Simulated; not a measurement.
**1,2-elimination**

Start structure (CH$_{6}$O$_{2}$Si, singlet), relaxed at PBE0-D4/def2-TZVP:

Si1  (-0.027, 0.155, -0.436)
O2  (1.399, 0.984, -0.431)
O3  (0.135, -1.260, -1.253)
H4  (0.503, -1.225, -2.136)
H5  (-1.036, 1.031, -1.102)
C6  (-0.520, -0.308, 1.282)
H7  (1.403, 1.845, -0.847)
H8  (-0.699, 0.582, 1.888)
H9  (0.273, -0.891, 1.757)
H10  (-1.430, -0.912, 1.276)
(Å)

The step: CH₆O₂Si ([CH3][SiH]([OH])[OH]) → CH₄OSi ([CH3][SiH][O]) + H₂O (still joined by a long Si–O bond); bonds formed: O2–H4; bonds broken: O3–H4; bonds weakened to dative contacts: Si1–O2. Basis: def2-TZVPP and def2-QZVPP; cores frozen in the correlated methods. Extrapolation: Hartree–Fock as exp(−7.88 √X), correlation as X^−2.97. Energies below are by CCSD(T) at an estimated basis limit (MP2 extrapolated from triple and quadruple zeta, plus CCSD(T) − MP2 in triple zeta).

Problem. What are the electronic barrier and the energy of the step, from the start structure to the end structure? (To be estimated.)

Solution. The calculation gives: Barrier 52.68 kcal/mol; step energy 50.95 kcal/mol (uphill); reverse barrier, their difference, 1.74 kcal/mol. Barrier and step energy count from the start structure, the reverse barrier from the end structure.

The saddle point: One imaginary mode of 474i cm⁻¹.
```csv
pair,start (Å),saddle (Å),end (Å)
O2–H4,2.93,1.06,0.99
Si1–O2,1.65,1.90,1.98
O3–H4,0.96,1.59,2.07
```

Zero-point energy (harmonic, PBE0-D4): ZPE is 46.14 kcal/mol at the start and 45.03 kcal/mol at the saddle, so the barrier goes from 52.68 to 51.57 kcal/mol.

No T1 diagnostic of these runs exceeds 0.015.

Labels in which every atom is bracketed show which atoms are joined, not bond orders.

For scale, one of the runs: CCSD(T)/def2-TZVPP, 219 basis functions, launched by `dft run in.yaml --threads 4 --pin off --events-out ev --progress --plain --max-ram 9574MiB`. Time: 47 s of wall clock on 4 CPU threads of an Intel Xeon; the host was shared. Peak host memory: 3.4 GiB.
